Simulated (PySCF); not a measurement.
PySCF was given this input for the cation C2H+, held as a closed-shell singlet (its ground state is a triplet, which was not run here):
```python
from pyscf import gto, scf, dft

mol = gto.Mole()
mol.atom = '''
    C    -0.000000   -0.000000   -0.717861
    C     0.000000    0.000000    0.455716
    H     0.000000    0.000000    1.572867
'''
mol.basis = 'sto-3g'
mol.charge = 1
mol.spin = 0
mol.verbose = 4
mol.build()

mf = dft.RKS(mol)
mf.xc = 'wb97x'
mf.kernel()
```

Question: What does this run give for the HOMO-LUMO gap, total energy, Mulliken (on the basis functions themselves) charges in atom order?

Answer: 
```yaml
HOMO-LUMO gap: 7.22 eV
total_energy: -75.1319 Eh
Mulliken (on the basis functions themselves) charges in atom order: C1 0.51, C2 0.18, H3 0.31
```
